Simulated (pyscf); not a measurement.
Hydrogen shift: H₃C–CH=OH⁺ → H₂C=CH–OH₂⁺

Gas phase, singlet surface, charge 1. Bonds broken: C1–H7. Bonds formed: O3–H7. Single points on ωB97X-D3(BJ)/def2-SVP structures (PySCF, gas phase). MP2 and CC: frozen core, UHF for open shells. ΔMP2 is the change of the MP2 total energy from the triple- to the quadruple-zeta basis.

Transition state (Å):

```xyz
8

C      0.3140     0.4927     0.0987
C     -0.5286    -0.5474    -0.0737
O     -1.2380    -1.0251     1.0797
H     -0.9126    -0.9466    -1.0192
H      0.6631     1.0441    -0.7826
H      0.6780     0.8111     1.0857
H     -1.1764     0.2631     0.7457
H     -0.6500    -1.3267     1.8029
```

One imaginary mode, 1759i cm⁻¹; descent along it reached the two sides named.

```csv
bond,change,reactant side (Å),saddle,product side
C1–H7,breaks,1.107,1.641,2.577
O3–H7,forms,3.1,1.332,0.979
```

Electronic energies relative to the reactant's lowest minimum found (kJ/mol):

```tsv
level	barrier	reaction energy	reverse barrier
ωB97X-D3(BJ)/def2-TZVP	302.9	+109.3	193.6
PBE/def2-TZVP	274.8	+108.0	166.8
r²SCAN/def2-TZVP	289.1	+109.6	179.5
B3LYP-D3(BJ)/def2-TZVP	296.8	+104.0	192.9
PBE0-D3(BJ)/def2-TZVP	291.3	+108.5	182.9
M06-2X/def2-TZVP	288.2	+96.1	192.1
ωB97M-D3(BJ)/def2-TZVP	294.7	+102.1	192.6
HF/def2-TZVP	356.7	+118.6	238.1
MP2/def2-QZVPP	287.3	+94.2	193.1
CCSD/def2-TZVPP	305.7	+96.2	209.5
CCSD(T)/def2-TZVPP	295.4	+94.7	200.7
CCSD(T)/def2-TZVPP + ΔMP2(QZVPP)	294.0	+93.5	200.5
```

With CCSD(T)/def2-TZVPP + ΔMP2(QZVPP) energies and thermal terms (ideal gas, 1 atm, RRHO with modes under 100 cm⁻¹ raised to 100, one conformer, R ln 2 for rigid chiral ones), in kJ/mol:

```csv
T (K),ΔH‡,ΔG‡,ΔH,ΔG
298,276.8,275.6,+92.1,+89.4
600,277.2,274.2,+94.2,+85.9
900,277.1,272.8,+95.3,+81.5
1200,276.3,271.4,+95.8,+76.8
```

A lower saddle of the same reactant only swaps hydrogens between the two carbons and leads back to H₃C–CH=OH⁺ itself (barrier +209.9 kJ/mol at ωB97M-D3(BJ), against +294.7 kJ/mol here). One saddle was located; it need not be the lowest between these sides. The CCSD(T) − MP2 part came from the unnamed code, without density fitting, on the same reference.
